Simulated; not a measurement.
Coupled-cluster run, `C=[CH][GeH2][InH2]`.

```yaml
crystal:
  periodic: [false, false, false]
  atoms:
    - {symbol: C, position_ang: [-0.446020, 1.821192, -0.492980]}
    - {symbol: C, position_ang: [-0.711296, 1.186659, 0.642229]}
    - {symbol: Ge, position_ang: [-0.202832, -0.658724, 1.003919]}
    - {symbol: In, position_ang: [1.074084, -1.778702, -0.971795]}
    - {symbol: H, position_ang: [-0.747258, 2.852487, -0.657032]}
    - {symbol: H, position_ang: [0.083959, 1.343275, -1.312923]}
    - {symbol: H, position_ang: [-1.245641, 1.721094, 1.425867]}
    - {symbol: H, position_ang: [0.653280, -0.686261, 2.291959]}
    - {symbol: H, position_ang: [-1.480453, -1.458555, 1.351277]}
    - {symbol: H, position_ang: [1.412443, -0.925116, -2.439202]}
    - {symbol: H, position_ang: [1.609734, -3.417339, -0.841317]}
basis:
  gaussian: {orbitals: def2-SVP}
correlation: {method: ccsd_t}
```

```sh
$ dft run in.yaml --threads 2 --pin off --events-out ev --progress --plain --max-ram 4352MiB
```

Output of the program, abridged:

```
Functional definition: HF
1303 factors; integrals over basis functions are off by at most 1.5e-3 eV
mean field evaluation 1: about -63781.7134 eV, gradient 2.4e1 eV
mean field evaluation 2: about -63781.7673 eV, gradient 2.4e1 eV
mean field evaluation 4: about -63783.8398 eV, gradient 2.9e0 eV
mean field evaluation 8: about -63783.8697 eV, gradient 1.5e-1 eV
mean field evaluation 16: about -63783.8108 eV, gradient 5.6e-1 eV
mean field -63783.86984190 eV, -2344.0139824299 hartree, gradient 6.1e-6 eV, S^2 0.000000; 0 other end points of the search recorded, 0 dependent functions left out
15 core orbitals not correlated: weight in the atoms' cores, before any rotation towards them, 1.000 or more for the frozen orbitals, at most 0.000 for the correlated occupied ones
reference -63783.86984190 eV, -2344.0139824299 hartree; 21, 21 occupied and 85, 85 virtual orbitals, 1303 factors
second order -16.08741358 eV of doubles, -0.00000000 eV of singles
cycle   1  -16.65865053 eV  change   -5.7e-1 eV  update   1.1e-1
cycle   2  -17.29383311 eV  change   -6.4e-1 eV  update   3.5e-2
cycle   3  -17.37336362 eV  change   -8.0e-2 eV  update   1.5e-2
cycle   4  -17.37566290 eV  change   -2.3e-3 eV  update   4.2e-3
cycle   5  -17.37585173 eV  change   -1.9e-4 eV  update   1.3e-3
cycle   6  -17.37561960 eV  change    2.3e-4 eV  update   3.7e-4
cycle   7  -17.37565623 eV  change   -3.7e-5 eV  update   1.2e-4
cycle   8  -17.37566885 eV  change   -1.3e-5 eV  update   4.5e-5
perturbative correction -0.58775696 eV, -0.0215996698 hartree
Total energy: -63801.83326770 eV, -2344.6741261522 hartree
```

It took 24 s on 2 threads of an Arm Neoverse V1 on a shared host, with 0.74 GiB of host memory at the peak.

The correlation energy is -17.963 eV, 3.3 % of it from (T); the T1 diagnostic reads 0.0106.
